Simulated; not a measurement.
Results of a calculation; reference values are marked as such.
Neutral osmium, configuration [Xe] 4f14 5d6 6s2 (the NIST ground configuration).

Code: a radial shooting solver on a logarithmic mesh with Libxc functionals. Model: scalar-relativistic Kohn-Sham, r2SCAN, spin-unpolarised, spherical densities, finite nucleus; meta-GGA in the generalised Kohn-Sham scheme; Fermi nuclear charge, rms radius 5.4126 fm.

Energy parts (Ry):
part                       energy
total                 -34505.2265
kinetic                38231.5492
electron-nucleus      -85505.8080
Hartree                13446.3955
exchange-correlation    -677.3632

Orbitals (lengths in bohr, moments of r in powers of bohr; <r^-3> diverges for s and p1/2; r(max) is where P^2 peaks; r(90%) holds 90 % of the orbital's charge):
1s: occ. 2; eigenvalue (Ry) -5434.673; r(90%) 0.0323; r(max) 0.01103
2s: occ. 2; eigenvalue (Ry) -948.5021; r(90%) 0.116; r(max) 0.06338
2p: occ. 6; eigenvalue (Ry) -825.8102; r(90%) 0.110; <r^-3> 21900; r(max) 0.05219
3s: occ. 2; eigenvalue (Ry) -221.5010; r(90%) 0.284; r(max) 0.1786
3p: occ. 6; eigenvalue (Ry) -185.3073; r(90%) 0.291; <r^-3> 4949; r(max) 0.1772
3d: occ. 10; eigenvalue (Ry) -144.7753; r(90%) 0.273; <r^-3> 625.5; r(max) 0.1446
4s: occ. 2; eigenvalue (Ry) -47.19345; r(90%) 0.619; r(max) 0.4049
4p: occ. 6; eigenvalue (Ry) -35.27028; r(90%) 0.666; <r^-3> 1160; r(max) 0.4250
4d: occ. 10; eigenvalue (Ry) -20.38360; r(90%) 0.731; <r^-3> 127.0; r(max) 0.4347
4f: occ. 14; eigenvalue (Ry) -3.87410; r(90%) 0.908; <r^-3> 22.90; r(max) 0.4068
5s: occ. 2; eigenvalue (Ry) -6.88013; r(90%) 1.45; r(max) 0.9146
5p: occ. 6; eigenvalue (Ry) -3.84551; r(90%) 1.71; <r^-3> 178.1; r(max) 1.031
5d: occ. 6; eigenvalue (Ry) -0.46992; r(90%) 2.88; <r^-3> 9.415; r(max) 1.349
6s: occ. 2; eigenvalue (Ry) -0.46644; r(90%) 4.42; r(max) 2.487
6p: occ. 0; eigenvalue (Ry) -0.07223; r(90%) 7.02; <r^-3> 9.276; r(max) 3.406

The highest occupied level is 6s at -6.346 eV. The density falls to 0.001 e/bohr^3 at r = 4.60 bohr. Summed over all electrons, <r^2> = 66.26 bohr^2, which gives a Langevin (diamagnetic) susceptibility term of -52.5 x 10^-6 cm^3/mol. The electron density at the nucleus is 1.789e+06 e/bohr^3 (large components only).

Timing: the run behind this took 0.2 s of wall time on one thread (processor not recorded).
